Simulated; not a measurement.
Results of a calculation; reference values are marked as such.
Species: the americium ion Am64+. Configuration: [Ar] 3d10 4s2 4p1 (the NIST ground configuration). Level of theory: scalar-relativistic Kohn-Sham, BLYP, spin-polarised, spherical densities, finite nucleus; open shells are filled with parallel spins first (spin-orbit coupling, left out, can overturn this in heavy ions); Fermi nuclear charge, rms radius 5.9048 fm (a radial shooting solver on a logarithmic mesh with Libxc functionals).

Radial electron density D(r) = 4 pi r^2 rho(r):

| r (bohr) | D(r) (e/bohr) | spin D(r) |
|---|---|---|
| 0.0008493 | 21.25 | -0.000203 |
| 0.001071 | 28.52 | -0.000168 |
| 0.001362 | 38.16 | 0.00000537 |
| 0.001717 | 49.82 | 0.000481 |
| 0.002183 | 64.36 | 0.00167 |
| 0.002753 | 80.52 | 0.00425 |
| 0.0035 | 98.45 | 0.00994 |
| 0.004413 | 115.3 | 0.0212 |
| 0.00561 | 129.5 | 0.0444 |
| 0.007075 | 137.3 | 0.0868 |
| 0.008995 | 137.4 | 0.166 |
| 0.01134 | 130.3 | 0.294 |
| 0.01442 | 121.4 | 0.494 |
| 0.01819 | 120.2 | 0.741 |
| 0.02312 | 134.5 | 0.980 |
| 0.02916 | 160.6 | 1.05 |
| 0.03706 | 182.0 | 0.780 |
| 0.04674 | 177.3 | 0.262 |
| 0.05942 | 150.0 | 0.00219 |
| 0.07494 | 134.6 | 0.662 |
| 0.09526 | 149.7 | 1.84 |
| 0.1201 | 159.3 | 1.70 |
| 0.1527 | 121.7 | 0.185 |
| 0.1926 | 64.79 | 0.790 |
| 0.2448 | 30.87 | 4.09 |
| 0.3088 | 16.55 | 4.77 |
| 0.3925 | 5.586 | 2.12 |
| 0.495 | 0.8484 | 0.380 |
| 0.6293 | 0.04057 | 0.0212 |
| 0.7936 | 0.0005945 | 0.000360 |

D(r) has 3 maxima, at r = 0.00798, 0.0402, 0.115 bohr, and minima at 0.0167, 0.0749 bohr, inside which lie 1.85, 10.92 electrons.

Cost: the run behind this took 0.22 s of wall time on one thread (processor not recorded).
